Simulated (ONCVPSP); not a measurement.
**Building the ONCV potential for Ge (Z = 32) (LDA (Perdew-Wang 92), scalar-relativistic).**

Ge, optimised norm-conserving Vanderbilt (ONCV), made with ONCVPSP 4.0.1 (LDA (Perdew-Wang 92), scalar-relativistic). Core [Ar] 3d10, reference 4s2 4p2. Waves: 4s: rc 1.30 bohr, ncon 5, nbas 10, qcut 6.1 1/bohr, 2 projectors, debl 3.8 Ha; 4p: rc 1.70 bohr, ncon 4, nbas 8, qcut 4.1 1/bohr, 2 projectors, debl 0.7 Ha; d scattering state at 0.17 Ha: rc 1.35 bohr, ncon 4, nbas 6, qcut 6.1 1/bohr, 2 projectors, debl 4 Ha. Local part: polynomial inside 1.10 bohr (lpopt 5, dvloc0 1 Ha). Core correction: none.

All-electron outer shells of the reference configuration (LDA (PZ), scalar-relativistic, ld1.x):

| shell | level (eV) | outermost node (bohr) | outermost maximum (bohr) |
| --- | --- | --- | --- |
| 3p | -115.38 | 0.23 | 0.54 |
| 3d | -29.55 | – | 0.50 |
| 4s | -11.95 | 0.77 | 1.73 |
| 4p | -4.05 | 0.82 | 2.19 |

(1) Does the generator finish with these settings?

## Answers

(1) No. ONCVPSP 4.0.1 stopped with "test_data: must have ncon+3 <= nbas <= ncon+5, l= 2": the input breaks a rule of the program on the basis size: nbas must lie between ncon + 3 and ncon + 5.

The ONCVPSP run behind this lasted 0.01 s of wall time on one thread (processor not recorded).
